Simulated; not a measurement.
Input (B3LYP-D3(BJ)/def2-TZVP):

Input:
```yaml
crystal:
  periodic: [false, false, false]
  atoms:
    - {symbol: C, position_ang: [-2.80459482, 1.04947972, -0.31104326]}
    - {symbol: C, position_ang: [-2.34495117, -0.14480449, 0.42830038]}
    - {symbol: C, position_ang: [-1.18728276, -0.94404965, -0.01867757]}
    - {symbol: C, position_ang: [0.14858227, -0.35948494, 0.50534309]}
    - {symbol: C, position_ang: [1.32995037, -1.19029626, 0.03881581]}
    - {symbol: S, position_ang: [2.92261157, -0.59676810, 0.70294222]}
    - {symbol: C, position_ang: [3.14945641, 0.90085099, -0.29732375]}
    - {symbol: H, position_ang: [-2.42865305, 1.97583848, 0.14293218]}
    - {symbol: H, position_ang: [-2.46683378, 1.02316042, -1.34549811]}
    - {symbol: H, position_ang: [-3.89396854, 1.12161632, -0.29600623]}
    - {symbol: H, position_ang: [-2.72700948, -0.30433712, 1.42274430]}
    - {symbol: H, position_ang: [-1.14119154, -0.96625582, -1.11127189]}
    - {symbol: H, position_ang: [-1.26967033, -1.97138831, 0.34608029]}
    - {symbol: H, position_ang: [0.24468480, 0.66657892, 0.14582396]}
    - {symbol: H, position_ang: [0.12949679, -0.33705593, 1.59623108]}
    - {symbol: H, position_ang: [1.41005762, -1.20090200, -1.04920517]}
    - {symbol: H, position_ang: [1.24564192, -2.21593146, 0.39766846]}
    - {symbol: H, position_ang: [4.14207377, 1.27600096, -0.07199809]}
    - {symbol: H, position_ang: [2.40575012, 1.64594370, -0.03053736]}
    - {symbol: H, position_ang: [3.07911827, 0.64507859, -1.35098234]}
basis:
  gaussian:
    orbitals: def2-TZVP
hamiltonian:
  xc: b3lyp
  dispersion: d3bj
magnetization: {spin_polarized: true, initial_magnetization: 1}
relax: {f_tol: 0.002, max_steps: 150}
```

End of the output:

```
mean field -17271.75314597 eV, -634.7252208996 hartree, gradient 1.2e-5 eV, S^2 0.754143; 0 other end points of the search recorded, 0 dependent functions left out
the calculation of the forces begins
reference -17271.75350235 eV, -634.7252339963 hartree; 33, 32 occupied and 268, 269 virtual orbitals, 1923 factors
relax step  13: F+E_penalty+E_count = -17272.54453082 eV  Δ(F+E_penalty+E_count) = -1.258e-6 eV  max|allowed force component| = 1.760e-3 eV/Å  Δτ_max = 0.0030 Å  (36 SCF iters, accepted)
these checks for a lower state are left out or cut short: starts, cluster_reference, orbital_swaps, neighbouring_geometries, increment
integrals: 0.32 GiB planned
1923 factors; their error is unknown
0.38 GiB of the device are held for the grids
2.10 GiB of device memory are held for the factors and their scratch space
mean field: 2.47 GiB planned
mean field -17271.75319547 eV, -634.7252227188 hartree, gradient 1.2e-5 eV, S^2 0.754142; 0 other end points of the search recorded, 0 dependent functions left out
the calculation of the forces begins
reference -17271.75355187 eV, -634.7252358164 hartree; 33, 32 occupied and 268, 269 virtual orbitals, 1923 factors
relax step  14: F+E_penalty+E_count = -17272.54453163 eV  Δ(F+E_penalty+E_count) = -8.103e-7 eV  max|allowed force component| = 8.514e-4 eV/Å  Δτ_max = 0.0030 Å  (36 SCF iters, accepted)
integrals: 0.32 GiB planned
1923 factors; their error is unknown
0.38 GiB of the device are held for the grids
2.10 GiB of device memory are held for the factors and their scratch space
mean field: 2.47 GiB planned
mean field evaluation 128: about -17271.7632 eV, gradient 1.6e0 eV
mean field -17271.75319547 eV, -634.7252227188 hartree, gradient 1.2e-5 eV, S^2 0.754142; 1 other end points of the search recorded, 0 dependent functions left out
the calculation of the forces begins
reference -17271.75355187 eV, -634.7252358164 hartree; 33, 32 occupied and 268, 269 virtual orbitals, 1923 factors
Total energy: -17272.54488803 eV, -634.7543168836 hartree
Atom 0 at    -2.730817     1.081098    -0.294003 Å, force    -0.000353     0.000576     0.000177 eV/Å
Atom 1 at    -2.393258    -0.200665     0.377639 Å, force     0.000389     0.000163     0.000104 eV/Å
Atom 2 at    -1.191209    -0.984677    -0.013077 Å, force    -0.000324    -0.000281    -0.000212 eV/Å
Atom 3 at     0.132373    -0.377650     0.506663 Å, force     0.000637     0.000100     0.000149 eV/Å
Atom 4 at     1.343185    -1.195673     0.075768 Å, force    -0.000851     0.000137    -0.000296 eV/Å
Atom 5 at     2.944577    -0.576412     0.676929 Å, force     0.000237    -0.000099     0.000281 eV/Å
Atom 6 at     3.103740     0.938533    -0.305667 Å, force    -0.000120     0.000143    -0.000265 eV/Å
Atom 7 at    -2.120578     1.919714     0.076854 Å, force    -0.000266    -0.000529    -0.000338 eV/Å
Atom 8 at    -2.552303     1.025492    -1.372676 Å, force    -0.000064     0.000156     0.000201 eV/Å
Atom 9 at    -3.773522     1.362173    -0.134432 Å, force     0.000537    -0.000298    -0.000126 eV/Å
Atom 10 at    -2.891646    -0.445848     1.308124 Å, force    -0.000070     0.000044     0.000005 eV/Å
Atom 11 at    -1.129330    -1.047514    -1.106953 Å, force    -0.000018    -0.000026     0.000031 eV/Å
Atom 12 at    -1.271284    -2.010734     0.358201 Å, force     0.000020    -0.000019     0.000041 eV/Å
Atom 13 at     0.223475     0.645536     0.135635 Å, force    -0.000038     0.000009    -0.000024 eV/Å
Atom 14 at     0.106310    -0.315787     1.596662 Å, force    -0.000039     0.000032     0.000001 eV/Å
Atom 15 at     1.389271    -1.278533    -1.013301 Å, force     0.000074    -0.000035     0.000013 eV/Å
Atom 16 at     1.273998    -2.211281     0.471267 Å, force     0.000143    -0.000025     0.000034 eV/Å
Atom 17 at     4.085487     1.354659    -0.084192 Å, force     0.000033    -0.000049     0.000105 eV/Å
Atom 18 at     2.345701     1.675158    -0.043187 Å, force     0.000030    -0.000043     0.000086 eV/Å
Atom 19 at     3.049098     0.715684    -1.371916 Å, force     0.000044     0.000044     0.000030 eV/Å
Dipole moment:    -0.189375     0.163310    -0.199469 e Å
```
